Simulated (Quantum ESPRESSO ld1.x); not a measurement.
All-electron atom: Po II in [Xe] 4f13 5d10 6s2 6p4 (not the ground configuration). All-electron calculation, scalar-relativistic Kohn-Sham, LDA (Slater exchange, Perdew-Zunger correlation), spin-polarised, spherical densities, point nucleus; open shells are filled with parallel spins first. Program: ld1.x of Quantum ESPRESSO 7.5.

Unscreened Slater integrals over Kohn-Sham orbitals (eV). They are taken over the spin-up orbitals.

integral    value
F0(6p,6p)  9.9110
F2(6p,6p)  5.3839
F0(6p,6s)  10.972
G1(6p,6s)  6.7583
F0(6p,5d)  12.228
F2(6p,5d)  3.8312
G1(6p,5d)  1.3240
G3(6p,5d)  1.1705
F0(6s,6s)  12.633
F0(6s,5d)  14.974
G2(6s,5d)  2.8662
F0(5d,5d)  21.703
F2(5d,5d)  11.415
F4(5d,5d)  7.6815

Derived for the open shells (J is the average intra-shell exchange parameter used in DFT+U). 6p: J = F2/5 = 1.077 eV.

The calculation behind this needed 2.1 s of wall time on one thread (processor not recorded).
